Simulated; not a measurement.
Zr II, 39 electrons, occupied as [Ar] 3d10 4s2 4p5 4d2 5s1 5d1 (not the ground configuration). Calculated with a radial shooting solver on a logarithmic mesh with Libxc functionals: non-relativistic Kohn-Sham, Tao-Mo meta-GGA, spin-unpolarised, spherical densities, point nucleus; meta-GGA in the generalised Kohn-Sham scheme; relativity is left out, which matters for an element this heavy.

Normalised radial functions P(r) = r R(r), r in bohr:

```
   r/bohr * 4s (the largest magnitude, 1.05, reaches the edge; | marks zero)
 0.001979                             |*
 0.002322                             |*
 0.002703                             | *
 0.003147                             | *
 0.003664                             | *
 0.004265                             | *
 0.004966                             |  *
 0.005781                             |  *
  0.00673                             |  *
 0.007897                             |   *
 0.009194                             |   *
   0.0107                             |    *
  0.01246                             |    *
  0.01451                             |    *
  0.01689                             |    *
  0.01966                             |    *
  0.02289                             |    *
  0.02686                             |    *
  0.03127                             |   *
   0.0364                             |  *
  0.04237                             | *
  0.04933                             *
  0.05743                           * |
  0.06686                         *   |
  0.07783                       *     |
  0.09134                     *       |
   0.1063                    *        |
   0.1238                    *        |
   0.1441                      *      |
   0.1678                         *   |
   0.1953                             *
   0.2274                             |    *
   0.2647                             |         *
   0.3106                             |            *
   0.3616                             |             *
    0.421                             |           *
   0.4901                             |      *
   0.5705                            *|
   0.6642                    *        |
   0.7732           *                 |
   0.9001     *                       |
    1.056  *                          |
     1.23   *                         |
    1.432       *                     |
    1.667            *                |
     1.94                  *          |
    2.259                      *      |
    2.629                         *   |
    3.061                           * |
    3.592                            *|
    4.182                             *
    4.868                             *
    5.668                             *
    6.598                             *
    7.681                             *
    8.942                             *
    10.41                             *
    12.22                             *
    14.22                             *
    16.56                             *
    19.27                             *
```

4s: eigenvalue -67.652 eV, 3 radial nodes at r = 0.0493, 0.196, 0.563 bohr, <r> = 1.23 bohr, 90 % of the charge inside 1.78 bohr.

Time and hardware: the run behind this took 0.1 s of wall time on one thread (processor not recorded).
